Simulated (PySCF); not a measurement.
H4Al2O5 (SMILES [OH][Al]([OH])[O][Al]([OH])[OH]), singlet, geometry from GFN2-xTB (such geometries of metal compounds can be far from the true shape).

Input for PySCF:
```python
from pyscf import gto, scf, dft, solvent

mol = gto.Mole()
mol.atom = '''
    Al   -1.47786615   -0.78192486   -0.16330605
    O    -2.87346397    0.04699015   -0.46780080
    O    -1.61564446   -2.42213453   -0.02825127
    O    -0.00000000    0.00000000    0.00000000
    Al    1.47786615    0.78192486    0.16330605
    O     2.91157604   -0.01809908   -0.01543412
    O     1.57753238    2.39324347    0.51148619
    H    -3.20839623    0.92228793   -0.60209457
    H    -1.10528358   -3.20461471    0.12542758
    H     3.27153417   -0.87442587   -0.19845112
    H     1.04214564    3.15675265    0.67511811
'''
mol.basis = '6-31g'
mol.verbose = 3
mol.build()

mf = dft.RKS(mol)
mf.xc = 'b3lyp'
mf = mf.ddCOSMO()
mf.with_solvent.eps = 78.3553
mf.kernel()
```

Problem. What does this run give for the HOMO-LUMO gap, HOMO energy, Mulliken (on the basis functions themselves) charges in atom order, dipole moment?

Solution. 
```yaml
HOMO-LUMO gap: 7.12 eV
HOMO energy: -7.87 eV
Mulliken (on the basis functions themselves) charges in atom order: Al1 1.56, O2 -0.93, O3 -0.93, O4 -1.09, Al5 1.56, O6 -0.93, O7 -0.93, H8 0.42, H9 0.42, H10 0.42, H11 0.42
dipole_moment: 0.00 D
```

Problem. Roughly what does it cost on one core?

Solution. around 40 core-seconds (rough).
